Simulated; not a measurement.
Species: Yb IV. Configuration: [Xe] 4f13. Method: Dirac Kohn-Sham, BLYP, spin-unpolarised, spherical densities, point nucleus; open shells are shared between the two j in proportion to 2j + 1; computed with a radial shooting solver on a logarithmic mesh with Libxc functionals.

Unscreened Slater integrals over Kohn-Sham orbitals (cm^-1). Large and small components are both included.

F0(4f7/2,4f7/2): 277850
F2(4f7/2,4f7/2): 130080
F4(4f7/2,4f7/2): 81229
F6(4f7/2,4f7/2): 58331
F0(4f7/2,4f5/2): 280290
F2(4f7/2,4f5/2): 131350
F4(4f7/2,4f5/2): 82050
G2(4f7/2,4f5/2): 130960
G4(4f7/2,4f5/2): 81815
G6(4f7/2,4f5/2): 58763
F0(4f7/2,5p3/2): 167870
F2(4f7/2,5p3/2): 55320
G2(4f7/2,5p3/2): 28035
G4(4f7/2,5p3/2): 21658
F0(4f7/2,5p1/2): 178410
G4(4f7/2,5p1/2): 25683
F0(4f5/2,4f5/2): 282800
F2(4f5/2,4f5/2): 132670
F4(4f5/2,4f5/2): 82907
F0(4f5/2,5p3/2): 168430
F2(4f5/2,5p3/2): 54754
G2(4f5/2,5p3/2): 27162
G4(4f5/2,5p3/2): 21089
F0(4f5/2,5p1/2): 179070
G2(4f5/2,5p1/2): 32785
F0(5p3/2,5p3/2): 138780
F2(5p3/2,5p3/2): 74715
F0(5p3/2,5p1/2): 143730
G2(5p3/2,5p1/2): 76191
F0(5p1/2,5p1/2): 149440

Cost: the calculation behind this took 0.16 s of wall time on one thread (processor not recorded).
